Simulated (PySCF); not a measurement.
One of the candidates below gave these computed data.

All candidates are C6H10O.

- 13C NMR: chemical shifts (computed TMS as zero) by class: 178.4 (1 C), 73.1 (1 C), 56.2 (1 C), 16.9 (1 C), 13.2 (2 C) ppm [GIAO PBE0/pcSseg-1]
- NMR, other nuclei: isotropic shieldings of nuclei other than C and H, by class: 204 (1 O) ppm [GIAO PBE0/pcSseg-1]
- 1H NMR: chemical shifts (computed TMS as zero) by class: 3.72 (3 H), 3.60 (1 H), 3.32 (1 H), 1.29 (1 H), 0.81 (2 H), 0.41 (2 H) ppm [GIAO PBE0/pcSseg-1]
- Rotational structure: rotational constants A, B, C: 6.579, 1.589, 1.435 GHz [GFN2-xTB]
- Dipole: 0.51 D [PBE0/pcSseg-1]

The electronic properties come from PySCF, for the isolated species, density fitting. Levels stand in brackets. The structure is a single GFN2-xTB conformer in the gas phase; no vibrational or solvent corrections. Each NMR value is the plain mean over a class of atoms that symmetry, rotation or inversion makes alike.

Question: Which candidate is it?
A. `C=C(OC)C1CC1`
B. `C=C/C=C\OCC`
C. `C=CCC(=C)OC`

Answer: A. It is `C=C(OC)C1CC1`. Numbering: `[CH2:1]=[C:2]([O:3][CH3:4])[CH:5]1[CH2:6][CH2:7]1`. Its formula, C6H10O, gives 2 degrees of unsaturation: 1 ring and 1 π bond in the structure found. 6 carbons fall into 5 classes; from least to most shielded: vinylic carbon bearing oxygen [C2] (178.4 ppm), terminal =CH2 carbon [C1] (73.1 ppm), methoxy carbon [C4] (56.2 ppm), allylic carbon [C5] (16.9 ppm), three-membered-ring carbon [C6/C7] (13.2 ppm, 2 C). Hydrogen classes from least to most shielded: 3 H on a methoxy carbon, C4 (3.72 ppm, a mean of values up to 0.5 ppm apart in this geometry), 1 H on a terminal =CH2 carbon, C1 (3.60 ppm), 1 H on a terminal =CH2 carbon, C1 (3.32 ppm), 1 H on an allylic carbon, C5 (1.29 ppm), 2 H on 2 three-membered-ring carbons, C6/C7 (0.81 ppm), 2 H on 2 three-membered-ring carbons, C6/C7 (0.41 ppm). The other shieldings belong to: 204 ppm, ether oxygen [O3]. The optimised geometry has point group Cs and is an asymmetric top.

The others, at the same levels:
- `C=CCC(=C)OC` fails: it has 6 carbon classes against 5; its computed 13C shifts are 172.4 (1 C), 146.4 (1 C), 120.2 (1 C), 83.9 (1 C), 56.1 (1 C), 48.0 (1 C) ppm, 1H shifts are 6.37 (1 H), 5.31 (1 H), 5.22 (1 H), 4.09 (1 H), 3.79 (1 H), 3.71 (3 H), 2.84 (2 H) ppm and rotational constant A is 5.394 GHz (against 6.579 GHz).
- `C=C/C=C\OCC` fails: it has 6 carbon classes against 5; its computed 13C shifts are 153.4 (1 C), 138.5 (1 C), 117.5 (1 C), 114.9 (1 C), 70.5 (1 C), 17.6 (1 C) ppm, 1H shifts are 7.14 (1 H), 6.16 (1 H), 5.30 (1 H), 5.19 (1 H), 5.14 (1 H), 3.93 (2 H), 1.40 (3 H) ppm and rotational constant A is 8.139 GHz (against 6.579 GHz).

Each candidate is one conformer, not necessarily the lowest. The conformers computed, where there is a choice (atom-mapped SMILES and torsion angles):
- `[CH2:1]=[C:2]([O:3][CH3:4])[CH:5]1[CH2:6][CH2:7]1`: C1–C2–O3–C4 0°, C1–C2–C5–C6 -36°
- `[CH2:1]=[CH:2][CH2:3][C:4](=[CH2:5])[O:6][CH3:7]`: C1–C2–C3–C4 120°, C2–C3–C4–C5 -102°, C3–C4–O6–C7 -177°
- `[CH2:1]=[CH:2]/[CH:3]=[CH:4]\[O:5][CH2:6][CH3:7]`: C1–C2–C3–C4 180°, C3–C4–O5–C6 175°, C4–O5–C6–C7 173°

Run times: 4 timed runs behind this (inputs of 17 atoms) needed 18 to 59 s of wall time each, on one thread of Intel Xeon Platinum 8488C (where recorded). Some hosts were shared, so the times are rough.
